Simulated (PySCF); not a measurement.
**Electron correlation in Th⁵⁰⁺ (thorium, charge +50)**

Starting occupation: [Kr] 4d4, 4d3/2 with m_j = -3/2, -1/2, +1/2, +3/2. Computed with PySCF 2.14 in an uncontracted even-tempered set (16 s from 7.4 bohr⁻², ratio 2.8; 14 p from 9.6 bohr⁻², ratio 2.8; 9 d from 9.6 bohr⁻², ratio 2.8; 3 f from 37 bohr⁻², ratio 3), with X2C-1e with screened-nucleus spin-orbit coupling, Gaussian nucleus. Frozen: [Ar] 3d10; 12 electrons correlated; the 90 highest virtual spinors left out.

MP2 pair energies summed by pair of shells (mhartree):

```
       pair   energy  share (%)
4p3/2-4p3/2  -102.89       31.7
4d3/2-4p3/2   -87.04       26.8
4d3/2-4d3/2   -45.08       13.9
4d3/2-4s1/2   -19.65        6.1
4p1/2-4p3/2   -17.14        5.3
4p3/2-4s1/2   -16.69        5.1
4d3/2-4p1/2   -14.74        4.5
4p1/2-4s1/2    -8.32        2.6
4s1/2-4s1/2    -7.12        2.2
4p1/2-4p1/2    -5.82        1.8
```

Total MP2 correlation energy: -324.49 mhartree.

At this charge the one-electron X2C treatment keeps the bare 1/r₁₂, with no two-electron picture change or Breit term. The effect here is smaller than on the frozen 1s shell.

Cost: the PySCF run behind this took 1.4 s on one thread of Arm Neoverse N1. The host was shared, so the time is rough. Work shared with other runs, such as the integrals, isn't counted.
